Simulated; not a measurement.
Kinetic energies: the exact non-interacting value of the Kohn-Sham orbitals and orbital-free approximations, as 100 (|E| - |E exact|)/|E exact|, negative where the magnitude is too small. Species: Ca2+ [Ar]; Mc [Rn] 5f14 6d10 7s2 7p3; Ne [Ne]; N [He] 2s2 2p3; Au [Xe] 4f14 5d10 6s1. All-electron calculation, non-relativistic Kohn-Sham, PBE, spin-polarised, spherical densities, point nucleus. Program: a radial shooting solver on a logarithmic mesh with Libxc functionals. Every spin shell is full or empty, so the densities are truly spherical. Functionals are evaluated on that one density, not self-consistently.

| functional | Ca2+ | Mc | Ne | N | Au |
|---|---|---|---|---|---|
| exact (hartree) | 676.033 | 43582.6 | 128.563 | 54.3823 | 17864.8 |
| Thomas-Fermi | -6.93 | -4.10 | -8.55 | -9.18 | -4.65 |
| TF + vW | +49.81 | +27.22 | +61.71 | +71.81 | +30.91 |
| TF + vW/5 | +4.41 | +2.16 | +5.50 | +7.02 | +2.47 |
| LC94 | +0.10 | +0.04 | -0.17 | +0.11 | +0.01 |
| revAPBEK | +0.53 | +0.16 | +0.45 | +0.83 | +0.17 |
| Thakkar | -0.19 | -0.87 | -0.21 | +0.20 | -0.79 |
| Pearson | -1.40 | -0.74 | -2.53 | -3.19 | -0.85 |
| PG1 | +22.52 | +10.79 | +30.04 | +37.99 | +12.45 |
| DePristo-Kress | +0.04 | -0.21 | -0.41 | -0.74 | -0.21 |

Run times: 5 timed runs behind this took 0.08 to 0.39 s of wall time each (median 0.11 s), on one thread (processor not recorded).
